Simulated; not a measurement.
Nudged elastic band run: H$_{8}$O$_{3}$Si$_{2}$

input.yaml

```yaml
crystal:
  periodic: [false, false, false]
  atoms:
    - { symbol: Si, position_ang: [-0.053989, -0.18261, 0.18344] }
    - { symbol: O, position_ang: [-0.315143, -0.734783, 1.776603] }
    - { symbol: Si, position_ang: [-1.488199, -0.044918, 2.764394] }
    - { symbol: H, position_ang: [-2.872204, -0.233272, 2.196393] }
    - { symbol: H, position_ang: [-1.404854, -0.811811, 4.056501] }
    - { symbol: H, position_ang: [-1.232845, 1.410487, 3.036747] }
    - { symbol: H, position_ang: [1.165658, 0.655777, 0.021105] }
    - { symbol: O, position_ang: [-1.283045, 0.971208, 0.077944] }
    - { symbol: H, position_ang: [-2.152448, 0.644295, -0.214818] }
    - { symbol: H, position_ang: [-0.406423, -1.207727, -0.862669] }
    - { symbol: O, position_ang: [1.567364, -1.768076, 0.610658] }
    - { symbol: H, position_ang: [1.245091, -2.612244, 0.235809] }
    - { symbol: H, position_ang: [1.136934, -1.719826, 1.505894] }
basis:
  gaussian: { orbitals: def2-SVP }
hamiltonian:
  xc: lda
neb:
  order_check: false
  images: 5
  f_tol: 0.05
  max_iterations: 60
  final_atoms:
    - { symbol: Si, position_ang: [0.25486393, -0.31947477, 0.03053076] }
    - { symbol: O, position_ang: [0.15212516, -0.40219769, 2.15840484] }
    - { symbol: Si, position_ang: [-1.35565578, -0.04451001, 2.86971458] }
    - { symbol: H, position_ang: [-2.48650759, -0.91214071, 2.39845033] }
    - { symbol: H, position_ang: [-1.14762065, -0.35122598, 4.33526577] }
    - { symbol: H, position_ang: [-1.60774441, 1.42160453, 2.73169894] }
    - { symbol: H, position_ang: [1.36316202, 0.65182794, 0.28294101] }
    - { symbol: O, position_ang: [-1.3053451, 0.25141176, 0.32940147] }
    - { symbol: H, position_ang: [-1.85481764, 0.33192102, -0.47162552] }
    - { symbol: H, position_ang: [0.1832395, -0.45275531, -1.49536592] }
    - { symbol: O, position_ang: [0.59554215, -1.93299375, 0.43393314] }
    - { symbol: H, position_ang: [0.6906042, -2.51787739, -0.33929683] }
    - { symbol: H, position_ang: [0.42405121, -1.35708966, 2.12394844] }
  initial_path:
    images:
      - { positions_ang: [[-0.053989, -0.18261, 0.18344], [-0.315143, -0.734783, 1.776603], [-1.488199, -0.044918, 2.764394], [-2.872204, -0.233272, 2.196393], [-1.404854, -0.811811, 4.056501], [-1.232845, 1.410487, 3.036747], [1.165658, 0.655777, 0.021105], [-1.283045, 0.971208, 0.077944], [-2.152448, 0.644295, -0.214818], [-0.406423, -1.207727, -0.862669], [1.567364, -1.768076, 0.610658], [1.245091, -2.612244, 0.235809], [1.136934, -1.719826, 1.505894]] }
      - { positions_ang: [[-0.03275413, -0.13295962, 0.11965014], [-0.21153068, -0.48283582, 1.85816346], [-1.43449283, -0.14829529, 2.83834904], [-2.66449275, -0.55743879, 2.21070608], [-1.22781321, -0.89496137, 4.09799687], [-1.49178547, 1.23186074, 3.15058182], [1.24038273, 0.42003687, -0.14736397], [-1.1129568, 1.08892073, -0.15122787], [-2.01157963, 0.79316066, -0.42067063], [-0.49724124, -1.21694702, -0.73066988], [1.38929084, -1.7084054, 0.62898042], [0.98488123, -2.54853269, 0.35707232], [0.97598894, -1.477103, 1.57643321]] }
      - { positions_ang: [[-0.01151927, -0.08330925, 0.05586027], [-0.10791836, -0.23088865, 1.93972393], [-1.38078665, -0.25167258, 2.91230408], [-2.4567815, -0.88160558, 2.22501915], [-1.05077241, -0.97811174, 4.13949274], [-1.75072594, 1.05323447, 3.26441663], [1.31510746, 0.18429674, -0.31583294], [-0.9428686, 1.20663346, -0.38039974], [-1.87071126, 0.94202632, -0.62652326], [-0.58805949, -1.22616704, -0.59867075], [1.21121767, -1.64873479, 0.64730283], [0.72467147, -2.48482137, 0.47833563], [0.81504388, -1.23437999, 1.64697243]] }
      - { positions_ang: [[0.0097156, -0.03365887, -0.00792959], [-0.00430605, 0.02105853, 2.02128439], [-1.32708048, -0.35504987, 2.98625912], [-2.24907025, -1.20577237, 2.23933223], [-0.87373162, -1.06126211, 4.18098861], [-2.00966641, 0.87460821, 3.37825145], [1.38983219, -0.05144339, -0.48430191], [-0.7727804, 1.3243462, -0.60957161], [-1.72984289, 1.09089198, -0.8323759], [-0.67887773, -1.23538707, -0.46667163], [1.03314451, -1.58906419, 0.66562525], [0.4644617, -2.42111006, 0.59959895], [0.65409882, -0.99165699, 1.71751164]] }
      - { positions_ang: [[0.09143171, -0.12893084, 0.00489053], [0.04783769, -0.12002688, 2.06699121], [-1.33660558, -0.25153658, 2.94741094], [-2.32821603, -1.10789515, 2.2923716], [-0.96502796, -0.8245834, 4.23241433], [-1.87569241, 1.05694031, 3.16273395], [1.38094213, 0.18298039, -0.22855427], [-0.95030196, 0.96670138, -0.29658058], [-1.77150114, 0.83790166, -0.71212577], [-0.39150532, -0.97450981, -0.80956973], [0.88727705, -1.70370737, 0.58839454], [0.53984254, -2.45336584, 0.28663369], [0.57741628, -1.11346788, 1.85299057]] }
      - { positions_ang: [[0.17314782, -0.2242028, 0.01771064], [0.09998142, -0.26111228, 2.11269803], [-1.34613068, -0.1480233, 2.90856276], [-2.40736181, -1.01001793, 2.34541096], [-1.05632431, -0.58790469, 4.28384005], [-1.74171841, 1.23927242, 2.94721645], [1.37205208, 0.41740417, 0.02719337], [-1.12782353, 0.60905657, 0.01641045], [-1.81315939, 0.58491134, -0.59187565], [-0.10413291, -0.71363256, -1.15246783], [0.7414096, -1.81835056, 0.51116384], [0.61522337, -2.48562161, -0.02633157], [0.50073375, -1.23527877, 1.9884695]] }
      - { positions_ang: [[0.25486393, -0.31947477, 0.03053076], [0.15212516, -0.40219769, 2.15840484], [-1.35565578, -0.04451001, 2.86971458], [-2.48650759, -0.91214071, 2.39845033], [-1.14762065, -0.35122598, 4.33526577], [-1.60774441, 1.42160453, 2.73169894], [1.36316202, 0.65182794, 0.28294101], [-1.3053451, 0.25141176, 0.32940147], [-1.85481764, 0.33192102, -0.47162552], [0.1832395, -0.45275531, -1.49536592], [0.59554215, -1.93299375, 0.43393314], [0.6906042, -2.51787739, -0.33929683], [0.42405121, -1.35708966, 2.12394844]] }
```

Launched with:

```bash
$ dft run input.yaml --threads 4 --pin off --max-ram 5120MiB --backend cpu --events-out ev --progress --plain --runs-dir out
```

Output, in part (warnings, iteration lines, the closing report on the highest movable image, with atoms numbered from 0):

```
NEB end point (image 0): max|allowed force component| = 1.932e-2 eV/Å (the criterion of neb.relax_end_points is 1.000e-2)
NEB end point (image 6): max|allowed force component| = 2.191e-2 eV/Å (the criterion of neb.relax_end_points is 1.000e-2)
NEB iter   1: max|band force component| = 6.430e0 eV/Å  barrier→ = 3.2818 eV  barrier← = 3.2201 eV  Δτ_max = 0.2000 Å  (189 SCF iters)
NEB iter   2: max|band force component| = 2.566e0 eV/Å  barrier→ = 1.3000 eV  barrier← = 1.2384 eV  Δτ_max = 0.2000 Å  (155 SCF iters)
NEB iter   3: max|band force component| = 1.054e0 eV/Å  barrier→ = 0.7885 eV  barrier← = 0.7269 eV  Δτ_max = 0.2000 Å  (150 SCF iters)
NEB iter   4: max|band force component| = 7.712e-1 eV/Å  barrier→ = 0.6265 eV  barrier← = 0.5648 eV  Δτ_max = 0.2000 Å  (154 SCF iters)
NEB iter   5: max|band force component| = 6.680e-1 eV/Å  barrier→ = 0.4971 eV  barrier← = 0.4354 eV  Δτ_max = 0.2000 Å  (152 SCF iters)
NEB iter   6: max|band force component| = 4.969e-1 eV/Å  barrier→ = 0.4656 eV  barrier← = 0.4040 eV  CI = image 4  Δτ_max = 0.1997 Å  (150 SCF iters)
NEB iter   7: max|band force component| = 3.966e-1 eV/Å  barrier→ = 0.4970 eV  barrier← = 0.4353 eV  CI = image 4  Δτ_max = 0.0960 Å  (142 SCF iters)
NEB iter   8: max|band force component| = 2.196e-1 eV/Å  barrier→ = 0.4871 eV  barrier← = 0.4255 eV  CI = image 4  Δτ_max = 0.1433 Å  (143 SCF iters)
NEB iter   9: max|band force component| = 2.557e-1 eV/Å  barrier→ = 0.4811 eV  barrier← = 0.4194 eV  CI = image 4  Δτ_max = 0.0715 Å  (142 SCF iters)
NEB iter  10: max|band force component| = 2.330e-1 eV/Å  barrier→ = 0.4703 eV  barrier← = 0.4086 eV  CI = image 4  Δτ_max = 0.0627 Å  (146 SCF iters)
NEB iter  11: max|band force component| = 1.062e-1 eV/Å  barrier→ = 0.4673 eV  barrier← = 0.4056 eV  CI = image 4  Δτ_max = 0.0372 Å  (146 SCF iters)
NEB iter  12: max|band force component| = 9.815e-2 eV/Å  barrier→ = 0.4655 eV  barrier← = 0.4038 eV  CI = image 4  Δτ_max = 0.0265 Å  (145 SCF iters)
NEB iter  13: max|band force component| = 5.631e-2 eV/Å  barrier→ = 0.4649 eV  barrier← = 0.4033 eV  CI = image 4  Δτ_max = 0.0191 Å  (146 SCF iters)
NEB iter  14: max|band force component| = 2.762e-2 eV/Å  barrier→ = 0.4645 eV  barrier← = 0.4029 eV  CI = image 4  Δτ_max = 0.0000 Å  (285 SCF iters)
Total energy: -21910.56011360 eV, -805.1982326639 hartree
Atom 0 at     0.148593    -0.239951     0.134677 Å, force     0.004123     0.007125    -0.021989 eV/Å
Atom 1 at     0.010050    -0.496551     1.970837 Å, force     0.005293     0.016855     0.009423 eV/Å
Atom 2 at    -1.351661    -0.042959     2.863153 Å, force    -0.011381    -0.021446    -0.005919 eV/Å
Atom 3 at    -2.607392    -0.748012     2.430388 Å, force    -0.002329     0.003653    -0.003425 eV/Å
Atom 4 at    -1.039763    -0.510138     4.264005 Å, force     0.006351     0.010553     0.003792 eV/Å
Atom 5 at    -1.516524     1.446065     2.875693 Å, force     0.003703    -0.001012     0.005553 eV/Å
Atom 6 at     1.272484     0.744929     0.125872 Å, force    -0.003221    -0.002188    -0.000457 eV/Å
Atom 7 at    -1.390020     0.466866     0.284639 Å, force     0.006097    -0.016156     0.007485 eV/Å
Atom 8 at    -1.896139     0.513347    -0.546343 Å, force    -0.001928     0.001883    -0.006586 eV/Å
Atom 9 at    -0.049141    -0.756701    -1.295584 Å, force     0.002110     0.008669     0.009262 eV/Å
Atom 10 at     1.016745    -1.835845     0.564508 Å, force     0.001589    -0.003140     0.007289 eV/Å
Atom 11 at     0.733956    -2.638112     0.085727 Å, force    -0.008691     0.001605     0.001053 eV/Å
Atom 12 at     0.574710    -1.536439     1.630430 Å, force    -0.001715    -0.006402    -0.005481 eV/Å
Dipole moment:    -0.209984    -0.453713    -0.267937 e Å
```

It converged. A vibrational analysis at the climbing image gives one clearly imaginary mode, 605i cm⁻¹: a first-order saddle point. The orbitals stay closed-shell, which can raise the energy where a bond breaks towards radicals; this wasn't checked here.

Final band (atoms are numbered from 1 in the order of the input):

```tsv
image	path coordinate (Å)	energy (eV)	O11–H13 (Å)	Si1–O11 (Å)	O2–H13 (Å)
0	0.00	0.00	0.99	2.31	1.78
1	0.51	0.02	1.00	2.28	1.75
2	1.03	0.09	1.00	2.20	1.68
3	1.54	0.27	1.03	2.05	1.53
4	2.05	0.46	1.19	1.87	1.23
5	2.64	0.18	1.55	1.73	1.02
6	3.22	0.06	1.79	1.70	0.99
```

Time of the run: 66 s on 4 threads of Arm Neoverse V1, with other jobs on the host, peak memory 0.16 GiB.
